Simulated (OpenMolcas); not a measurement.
Nb3+ with 4 ligands (hydrogen cyanide (N-bound)) in square-planar coordination (D4h) at 1.97 Å. Ligand basis ANO-RCC-VDZP.

```json
{
 "Program": "OpenMolcas",
 "Method": "SS-CASPT2, IPEA 0.25 Eh, imaginary shift 0.1 Eh (closed shells correlated: 4s 4p and the ligand valence shells)",
 "Basis": "ANO-RCC-VDZP [6s5p3d1f]",
 "Scalar Hamiltonian": "DKH2, point nucleus",
 "Active space": "2 electrons in 5 orbitals (4d)",
 "State averaging": "2S+1 = 3 even, 10 roots; 2S+1 = 1 even, 15 roots",
 "Spin-orbit coupling": "RASSI with atomic mean-field integrals over the reference wave functions"
}
```

What is the spin-free ground state?

A state of multiplicity 3, 1-fold in its orbital part; it has the highest spin that d2 allows.

Where is the first state of the same spin?

3E at 51.9 cm-1 above the ground state. The two act as a nearly degenerate pair, with unquenched orbital momentum.

What are the lowest two levels with spin-orbit coupling?

A 1-fold level, then a 2-fold level 210 cm-1 above it. Their leading multiplicities are 3 (100 %) and 3 (100 %).

What is χT at 300 K, and how does it compare with the textbook value?

The lowest level has 2S+1 = 3, for which the spin-only value is χT = S(S+1) / 2 = 1.000 cm3 K/mol (g = 2). The computed 0.316 at 300 K differs by -0.684, through orbital momentum, spin-orbit coupling and any other state in reach.

Over all roots computed the reference weight is 0.65 to 0.67; a low but even weight reflects the number of correlated electrons. Spin-orbit coupling mixes the spin-free states strongly: the lowest level takes only 51 % from its leading state, 3E, which lies 52 cm-1 above the lowest spin-free state. The least metal-like active orbital is 73 % on the metal (Löwdin) and no ligand orbital is active, so the numbers are rough. Ligand-to-metal charge-transfer states are missing. With no ligand orbital active B as a rule stays too high, so bands that hang on it stand too high and its fall with covalency is understated. No π* orbital is active, which lowers the field, and the bond length is a model value, so 10Dq can be off either way by tens of per cent, and charge-transfer states below the high d-d states are missing. No measured value stands beside these numbers; the geometry was imposed, not optimised, and the real ion may take another.

Timing: the OpenMolcas run behind this (13 atoms in its input) took 1.8 min of wall time on one thread of Arm Neoverse V1. The command was `OMP_NUM_THREADS=1 MOLCAS_MEM=2457 MOLCAS_PROJECT=a pymolcas a.inp > a.log`. The host was shared with other jobs, which can slow a run.
